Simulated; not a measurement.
Reactions of CH$_{5}$FS$_{2}$Si, SMILES `C[SiH](F)SS`.

Calculated with an electronic-structure code (gas phase, PBE0-D4/def2-TZVP geometries, no zero-point term in ΔE). CCSD(T)/CBS adds triple-zeta CCSD(T) − MP2 to the extrapolated MP2 energy (def2 sets, frozen cores). This one scheme is used for every species, atoms too. For atomizations the MP2-based limit and the directly extrapolated one differ by several kJ/mol either way, and by 10 to 25 for some Ge, Se and Sn compounds, so smaller differences from it don't rank the levels. No spin–orbit coupling; open shells (•) take unrestricted orbitals. Spin–orbit coupling would lower the free atoms: a little for C, F, S, Si. One conformer a species, not always the lowest.

```tsv
reaction	MP2/CBS(def2) (kJ/mol)	CCSD(T)/CBS(def2) (kJ/mol)
`C[SiH](F)SS` + `C=C=C` → `C=C=C[SiH](C)F` + `SS`	48	47
`C[SiH](F)SS` → `CSS` + `F[SiH]`	341	320
`C[SiH](F)SS` → C• + F• + 5 H• + 2 S• + Si•	3550	3491
`C[SiH](F)SS` + CH₃NH₂ → `CN[SiH](C)F` + `SS`	-1	-4
`C[SiH](F)SS` → `FC([SiH3])SS`	363	349
`C[SiH](F)SS` + `O[SiH](O)S[SiH3]` → `C[SiH](F)S[SiH](O)O` + `[SiH3]SS`	-8	-7
`C[SiH](F)SS` + `[SiH3]C1C=N1` → `C[SiH2]C1C=N1` + `F[SiH2]SS`	9	11
`C[SiH](F)SS` → `CS[SiH](F)S`	-46	-43
`C[SiH](F)SS` + `NC[SiH3]` → `C[SiH](F)CN` + `[SiH3]SS`	4	3
`C[SiH](F)SS` + `N=C=O` → `C[SiH](F)N=C=O` + `SS`	-38	-39
```

Largest T1 diagnostic: 0.018, for `N=C=O`.

Wall-clock times of runs on species here (3 to 14 atoms): PBE0-D4/def2-TZVP relaxation (20 runs), 3 to 82 s each on 2 to 4 threads, plus one NVIDIA H100 GPU for one of the runs; PBE0-D4/def2-TZVP vibrational analysis (16 runs), 3.7 s to 3.5 min each on 2 to 4 threads. They ran on various AMD EPYC, Arm Neoverse and Intel Xeon processors (where recorded). Some hosts and some GPUs were shared, so the times are rough. The program was a development build.
